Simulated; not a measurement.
Program: an electronic-structure code.

Input:

```yaml
crystal:
  periodic: [false, false, false]
  atoms:
    - { symbol: O, position_ang: [0.515113, 0.686521, -0.559022] }
    - { symbol: C, position_ang: [0.032571, 0.401878, 0.78937] }
    - { symbol: F, position_ang: [1.10003, 0.334014, 1.642391] }
    - { symbol: Al, position_ang: [-0.462111, -1.053663, -0.46495] }
    - { symbol: H, position_ang: [0.857392, 1.571259, -0.762365] }
    - { symbol: H, position_ang: [-0.615662, 1.22839, 1.125907] }
    - { symbol: H, position_ang: [0.537571, -2.263121, -0.648212] }
    - { symbol: H, position_ang: [-1.872705, -0.962479, -1.178919] }
basis:
  gaussian: { orbitals: def2-SVP }
hamiltonian:
  xc: b3lyp
  dispersion: d4
neb:
  order_check: false
  images: 5
  f_tol: 0.03
  max_iterations: 8
  initial_path: linear
  final_atoms:
    - { symbol: O, position_ang: [0.57105482, 0.66285592, -0.54685052] }
    - { symbol: C, position_ang: [0.05122995, 0.39245363, 0.79494155] }
    - { symbol: F, position_ang: [1.09442859, 0.32354763, 1.67481475] }
    - { symbol: Al, position_ang: [-0.46525723, -1.04806533, -0.46431986] }
    - { symbol: H, position_ang: [0.8112839, 1.57341853, -0.78002432] }
    - { symbol: H, position_ang: [-0.59779312, 1.22901526, 1.10456263] }
    - { symbol: H, position_ang: [-1.87482304, -0.9098678, -1.17381726] }
    - { symbol: H, position_ang: [0.50207513, -2.28055884, -0.66510696] }
  relax_end_points: true
```

Run as:

```bash
$ dft run input.yaml --threads 1 --pin off --max-ram 2048MiB --backend cpu --events-out ev --progress --plain --runs-dir out
```

What happens when this is run?

The input was rejected before any iteration.

```
Error: invalid value for `basis.gaussian`: such a run doesn't read neb.relax_end_points; remove what it names
```

Run time: the B3LYP-D4/def2-SVP path search behind this (8 atoms in its input) lasted 0.04 s of wall time on one thread of Arm Neoverse N1. The host was shared, and the program was a development build.
